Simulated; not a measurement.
Input (HF/def2-TZVP):

Input:
```yaml
crystal:
  periodic: [false, false, false]
  atoms:
    - {symbol: Si, position_ang: [1.53523423, -1.06890713, 0.05862114]}
    - {symbol: I, position_ang: [-0.46260465, 0.35472738, -0.01782576]}
    - {symbol: H, position_ang: [1.47008769, -1.91189127, 1.27975967]}
    - {symbol: H, position_ang: [1.55467962, -1.92396005, -1.15569020]}
basis:
  gaussian:
    orbitals: def2-TZVP
hamiltonian:
  xc: {name: HF}
magnetization: {spin_polarized: true, initial_magnetization: 1}
relax: {f_tol: 0.003, max_steps: 100}
```

Output:

```
Functional definition: HF
integrals: 0.03 GiB planned
876 factors; their error is unknown
mean field: 0.25 GiB planned
mean field evaluation 1: about -15964.5564 eV, gradient 8.0e0 eV
mean field evaluation 2: about -15965.2831 eV, gradient 3.8e0 eV
mean field evaluation 4: about -15965.4613 eV, gradient 6.1e-1 eV
mean field evaluation 8: about -15965.4716 eV, gradient 1.2e-1 eV
mean field evaluation 16: about -15966.7228 eV, gradient 4.3e-5 eV
mean field -15966.72276646 eV, -586.7662390339 hartree, gradient 1.5e-5 eV, S^2 0.756233; 0 other end points of the search recorded, 0 dependent functions left out
the calculation of the forces begins
reference -15966.72276646 eV, -586.7662390339 hartree; 21, 20 occupied and 78, 79 virtual orbitals, 876 factors
relax step   1: F+E_penalty+E_count = -15966.72276646 eV  Δ(F+E_penalty+E_count) = +0.000e0 eV  max|allowed force component| = 3.281e-1 eV/Å  Δτ_max = 0.0000 Å  (49 SCF iters, accepted)
these checks for a lower state are left out or cut short: starts, cluster_reference, orbital_swaps, neighbouring_geometries, increment
integrals: 0.03 GiB planned
876 factors; their error is unknown
mean field: 0.25 GiB planned
mean field -15966.72558812 eV, -586.7663427280 hartree, gradient 1.7e-5 eV, S^2 0.756214; 0 other end points of the search recorded, 0 dependent functions left out
the calculation of the forces begins
reference -15966.72558812 eV, -586.7663427280 hartree; 21, 20 occupied and 78, 79 virtual orbitals, 876 factors
relax step   2: F+E_penalty+E_count = -15966.72558812 eV  Δ(F+E_penalty+E_count) = -2.822e-3 eV  max|allowed force component| = 5.780e-2 eV/Å  Δτ_max = 0.0195 Å  (45 SCF iters, accepted)
these checks for a lower state are left out or cut short: starts, cluster_reference, orbital_swaps, neighbouring_geometries, increment
integrals: 0.03 GiB planned
876 factors; their error is unknown
mean field: 0.25 GiB planned
mean field evaluation 32: about -15966.7219 eV, gradient 2.0e0 eV
mean field -15966.72638682 eV, -586.7663720800 hartree, gradient 1.7e-5 eV, S^2 0.756202; 0 other end points of the search recorded, 0 dependent functions left out
the calculation of the forces begins
reference -15966.72638682 eV, -586.7663720800 hartree; 21, 20 occupied and 78, 79 virtual orbitals, 876 factors
relax step   3: F+E_penalty+E_count = -15966.72638682 eV  Δ(F+E_penalty+E_count) = -7.987e-4 eV  max|allowed force component| = 1.688e-2 eV/Å  Δτ_max = 0.0084 Å  (46 SCF iters, accepted)
these checks for a lower state are left out or cut short: starts, cluster_reference, orbital_swaps, neighbouring_geometries, increment
integrals: 0.03 GiB planned
876 factors; their error is unknown
mean field: 0.25 GiB planned
mean field -15966.72639913 eV, -586.7663725321 hartree, gradient 1.7e-5 eV, S^2 0.756201; 0 other end points of the search recorded, 0 dependent functions left out
the calculation of the forces begins
reference -15966.72639913 eV, -586.7663725321 hartree; 21, 20 occupied and 78, 79 virtual orbitals, 876 factors
relax step   4: F+E_penalty+E_count = -15966.72639913 eV  Δ(F+E_penalty+E_count) = -1.230e-5 eV  max|allowed force component| = 4.047e-3 eV/Å  Δτ_max = 0.0008 Å  (45 SCF iters, accepted)
these checks for a lower state are left out or cut short: starts, cluster_reference, orbital_swaps, neighbouring_geometries, increment
integrals: 0.03 GiB planned
876 factors; their error is unknown
mean field: 0.25 GiB planned
mean field -15966.72640003 eV, -586.7663725654 hartree, gradient 1.7e-5 eV, S^2 0.756200; 0 other end points of the search recorded, 0 dependent functions left out
the calculation of the forces begins
reference -15966.72640003 eV, -586.7663725654 hartree; 21, 20 occupied and 78, 79 virtual orbitals, 876 factors
relax step   5: F+E_penalty+E_count = -15966.72640003 eV  Δ(F+E_penalty+E_count) = -9.058e-7 eV  max|allowed force component| = 8.323e-5 eV/Å  Δτ_max = 0.0002 Å  (46 SCF iters, accepted)
integrals: 0.03 GiB planned
876 factors; their error is unknown
mean field: 0.25 GiB planned
mean field evaluation 64: about -15965.4648 eV, gradient 6.0e-1 eV
mean field -15966.72640003 eV, -586.7663725654 hartree, gradient 1.7e-5 eV, S^2 0.756200; 1 other end points of the search recorded, 0 dependent functions left out
the calculation of the forces begins
reference -15966.72640003 eV, -586.7663725654 hartree; 21, 20 occupied and 78, 79 virtual orbitals, 876 factors
Total energy: -15966.72640003 eV, -586.7663725654 hartree
Atom 0 at     1.527753    -1.079105     0.058412 Å, force    -0.000005    -0.000083     0.000000 eV/Å
Atom 1 at    -0.462446     0.357498    -0.017834 Å, force     0.000001     0.000001     0.000000 eV/Å
Atom 2 at     1.473944    -1.908205     1.274242 Å, force     0.000000     0.000042     0.000055 eV/Å
Atom 3 at     1.558145    -1.920218    -1.149955 Å, force     0.000004     0.000041    -0.000055 eV/Å
Dipole moment:     0.241108    -0.173585     0.009235 e Å
```

It need not be the lowest isomer of its formula.
